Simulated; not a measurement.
Cl2Fe, quintet, at a GFN2-xTB geometry (such geometries of metal compounds can be far from the true shape).

Here is a job for the program.
Input:
```yaml
crystal:
  periodic: [false, false, false]
  atoms:
    - {symbol: Fe, position_ang: [-0.40815377, 0.20857746, -0.36293014]}
    - {symbol: Cl, position_ang: [1.54992816, 0.14750098, -0.93808064]}
    - {symbol: Cl, position_ang: [-0.92569298, -0.46650180, 1.49315026]}
basis:
  gaussian:
    orbitals: 6-31G__.json
hamiltonian:
  xc: r2scan
magnetization: {spin_polarized: true, initial_magnetization: 4}
```
The basis file holds 6-31G** in the JSON format of the Basis Set Exchange.

Q: What does this run give for the number of basis functions, total energy?

A: 
```yaml
number_of_basis_functions: 74
total_energy: -2183.9306 Eh
```

Q: Roughly what does it cost on one core?

A: around 29 core-seconds (rough).
